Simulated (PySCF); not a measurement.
Isomers of C7H12O, mass 112.089 u with the commonest isotopes. Computed with PySCF 2.14.0, PBE0-D3(BJ)/def2-SVP geometry optimisation, gas phase. One conformer each, none proved a minimum here; rigid rotors.

**Question.** Order these by rotational constant B, smallest first.
A. `[CH3:1][O:2][C@H:3]1[CH:4]=[CH:5][CH2:6][CH2:7][CH2:8]1` with C1–O2–C3–C4 166°, O2–C3–C4–C5 142°, C4–C5–C6–C7 12°, C5–C6–C7–C8 -43°, C6–C7–C8–C3 62°
B. `[CH2:1]=[CH:2][CH2:3]/[CH:4]=[CH:5]\[O:6][CH2:7][CH3:8]` with C1–C2–C3–C4 118°, C2–C3–C4–C5 115°, C4–C5–O6–C7 -174°, C5–O6–C7–C8 -177°
C. `[CH2:1]=[CH:2][C:3](=[CH2:4])[O:5][CH:6]([CH3:7])[CH3:8]` with C1–C2–C3–C4 180°, C2–C3–O5–C6 179°, C3–O5–C6–C7 157°
D. `[O:1]=[CH:2][CH:3]1[CH2:4][CH2:5][CH2:6][CH2:7][CH2:8]1` with O1–C2–C3–C4 -10°, C2–C3–C4–C5 -74°, C3–C4–C5–C6 -53°, C4–C5–C6–C7 55°, C5–C6–C7–C8 -56°
E. `[CH2:1]1[CH2:2][CH:3]([CH:4]2[CH2:5][O:6][CH2:7]2)[CH2:8]1` with C2–C3–C4–C5 -176°, C8–C1–C2–C3 19°, C1–C2–C3–C4 -142°, C3–C4–C5–O6 117°, C4–C5–O6–C7 0°
F. `[CH3:1][O:2][C:3]1=[CH:4][CH2:5][CH2:6][CH2:7][CH2:8]1` with C1–O2–C3–C4 0°, C3–C4–C5–C6 -15°, C4–C5–C6–C7 45°, C5–C6–C7–C8 -62°, C6–C7–C8–C3 45°

**Answer.** B (746.5 MHz), E (1197 MHz), C (1351 MHz), A (1415 MHz), F (1448 MHz), D (1785 MHz).

**Question.** Order these by radius of gyration √(Σ m r²/M), smallest first.
A. `[CH2:1]=[CH:2][C:3](=[CH2:4])[O:5][CH:6]([CH3:7])[CH3:8]` with C1–C2–C3–C4 180°, C2–C3–O5–C6 179°, C3–O5–C6–C7 157°
B. `[CH2:1]=[CH:2][CH2:3]/[CH:4]=[CH:5]\[O:6][CH2:7][CH3:8]` with C1–C2–C3–C4 118°, C2–C3–C4–C5 115°, C4–C5–O6–C7 -174°, C5–O6–C7–C8 -177°
C. `[O:1]=[CH:2][CH:3]1[CH2:4][CH2:5][CH2:6][CH2:7][CH2:8]1` with O1–C2–C3–C4 -10°, C2–C3–C4–C5 -74°, C3–C4–C5–C6 -53°, C4–C5–C6–C7 55°, C5–C6–C7–C8 -56°
D. `[CH3:1][O:2][C@H:3]1[CH:4]=[CH:5][CH2:6][CH2:7][CH2:8]1` with C1–O2–C3–C4 166°, O2–C3–C4–C5 142°, C4–C5–C6–C7 12°, C5–C6–C7–C8 -43°, C6–C7–C8–C3 62°

**Answer.** C (1.875 Å), D (2.025 Å), A (2.105 Å), B (2.584 Å).

**Question.** Order these by dipole moment, largest first.
A. `[CH3:1][O:2][C:3]1=[CH:4][CH2:5][CH2:6][CH2:7][CH2:8]1` with C1–O2–C3–C4 0°, C3–C4–C5–C6 -15°, C4–C5–C6–C7 45°, C5–C6–C7–C8 -62°, C6–C7–C8–C3 45°
B. `[CH3:1][O:2][C@H:3]1[CH:4]=[CH:5][CH2:6][CH2:7][CH2:8]1` with C1–O2–C3–C4 166°, O2–C3–C4–C5 142°, C4–C5–C6–C7 12°, C5–C6–C7–C8 -43°, C6–C7–C8–C3 62°
C. `[CH2:1]=[CH:2][C:3](=[CH2:4])[O:5][CH:6]([CH3:7])[CH3:8]` with C1–C2–C3–C4 180°, C2–C3–O5–C6 179°, C3–O5–C6–C7 157°
D. `[CH2:1]=[CH:2][CH2:3]/[CH:4]=[CH:5]\[O:6][CH2:7][CH3:8]` with C1–C2–C3–C4 118°, C2–C3–C4–C5 115°, C4–C5–O6–C7 -174°, C5–O6–C7–C8 -177°
E. `[O:1]=[CH:2][CH:3]1[CH2:4][CH2:5][CH2:6][CH2:7][CH2:8]1` with O1–C2–C3–C4 -10°, C2–C3–C4–C5 -74°, C3–C4–C5–C6 -53°, C4–C5–C6–C7 55°, C5–C6–C7–C8 -56°

**Answer.** E (2.49 D), D (2.06 D), B (1.39 D), C (1.10 D), A (0.65 D).

| SMILES | point group | Ia (u·Å²) | Ib (u·Å²) | Ic (u·Å²) | κ | μa (D) | μb (D) | μc (D) |
| --- | --- | --- | --- | --- | --- | --- | --- | --- |
| CO[C@H]1C=CCCC1 | C1 | 116.60 | 357.07 | 445.42 | -0.82 | 0.32 | 1.21 | 0.61 |
| C=CC(=C)OC(C)C | C1 | 156.44 | 374.12 | 463.01 | -0.76 | 1.06 | 0.27 | 0.06 |
| O=CC1CCCCC1 | C1 | 167.94 | 283.08 | 336.95 | -0.62 | 1.57 | 1.50 | 1.22 |
| C=CC/C=C\OCC | C1 | 90.73 | 676.97 | 729.62 | -0.98 | 1.93 | 0.51 | 0.49 |
| COC1=CCCCC1 | C1 | 121.30 | 349.11 | 446.67 | -0.79 | 0.27 | 0.59 | 0.03 |
| C1CC(C2COC2)C1 | Cs | 93.53 | 422.36 | 480.51 | -0.93 | 1.90 | 0.00 | 0.68 |

Run times: 6 timed runs behind this (PBE0-D3(BJ)/def2-SVP geometry optimisation; inputs of 20 atoms) took 58 s to 2.4 min of wall time each (median 79 s), on one thread of Arm Neoverse V1 (where recorded). Some hosts were shared, so the times are rough.
